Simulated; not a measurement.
Excited configurations of Ra I: one electron is placed in a higher orbital outside [Rn] 7s1. The ground configuration is [Rn] 7s2. All-electron calculation, Dirac Kohn-Sham, PBE, spin-unpolarised, spherical densities, point nucleus; open shells are shared between the two j in proportion to 2j + 1. Program: a radial shooting solver on a logarithmic mesh with Libxc functionals. Excitation = E - E(ground); binding = E(ion) - E, where the ion is the core of charge +1; n* = 1/sqrt(2 binding) in atomic units, and the quantum defect is n - n*. Eigenvalue and <r> are those of j = l + 1/2.

outer orbital  excitation (eV)  binding (eV)  quantum defect  eigenvalue (eV)  <r> (bohr)
5f                       4.440         1.002           1.315           -0.375       15.44
6d                       1.983         3.459           4.017           -1.047       4.681
7p                       2.302         3.140           4.918           -1.498       6.792
7d                       4.040         1.402           3.885           -0.701       12.67
7f                       4.834         0.608           2.271           -0.342       30.50

The Delta-SCF ionisation energy is 5.442 eV (NIST Atomic Spectra Database: 5.278 eV, measured). Self-interaction in the functional shifts the binding energies and quantum defects, so they are the method's values and not measured ones. Spin polarisation and multiplet splitting are left out, so open shells lie too high by an amount that depends on their filling.

Beside tabulated values, note that spin-unpolarised runs miss the spin-polarisation part of the exchange energy of open shells.

Time and hardware: 7 timed runs behind this needed 0.19 to 1.8 s of wall time each (median 0.22 s), on one thread (processor not recorded).
